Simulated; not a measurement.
The numbers below are computed, except where a source is named.
The nuclear charge of the curium ion Cm2+ is varied continuously with 94 electrons held in [Rn] 5f8. Level of theory: Dirac Kohn-Sham, LDA (Slater exchange, Perdew-Wang correlation), spin-unpolarised, spherical densities, finite nucleus; open shells are shared between the two j in proportion to 2j + 1; Fermi nuclear charge, rms radius 5.8153 fm (a radial shooting solver on a logarithmic mesh with Libxc functionals). By the Hellmann-Feynman theorem dE/dZ = E(electron-nucleus)/Z, the electronic potential at the nucleus (averaged over a nucleus of fixed radius).

Z     E (hartree)  E(electron-nucleus)/Z (hartree)   HOMO  e(HOMO) (eV)  <r> HOMO (bohr)
95    -30481.2522                         -834.118  5f7/2        -4.680            1.513
95.1  -30564.7441                         -835.720  5f7/2        -5.650            1.481
95.2  -30648.3963                         -837.324  5f7/2        -6.677            1.452
95.3  -30732.2089                         -838.929  5f7/2        -7.753            1.427
95.4  -30816.1821                         -840.536  5f7/2        -8.875            1.404
95.5  -30900.3161                         -842.144  5f7/2       -10.037            1.383
95.6  -30984.6109                         -843.754  5f7/2       -11.237            1.363
95.7  -31069.0669                         -845.365  5f7/2       -12.473            1.345
95.8  -31153.6841                         -846.979  5f7/2       -13.742            1.328
95.9  -31238.4628                         -848.595  5f7/2       -15.043            1.312
96    -31323.4031                         -850.213  5f7/2       -16.374            1.297
96.1  -31408.5054                         -851.833  5f7/2       -17.733            1.283
96.2  -31493.7698                         -853.455  5f7/2       -19.120            1.269
96.3  -31579.1966                         -855.080  5f7/2       -20.534            1.256
96.4  -31664.7859                         -856.707  5f7/2       -21.973            1.244
96.5  -31750.5381                         -858.337  5f7/2       -23.437            1.232
96.6  -31836.4534                         -859.969  5f7/2       -24.925            1.221
96.7  -31922.5320                         -861.603  5f7/2       -26.437            1.210
96.8  -32008.7741                         -863.240  5f7/2       -27.972            1.199
96.9  -32095.1801                         -864.880  5f7/2       -29.529            1.189
97    -32181.7501                         -866.522  5f7/2       -31.108            1.179

The central difference of E at Z = 96 is -850.213 hartree, to compare with the third column; the second derivative is -16.2 hartree.

Run times: 21 timed runs behind this took 0.22 to 0.29 s of wall time each (median 0.24 s), on one thread (processor not recorded).
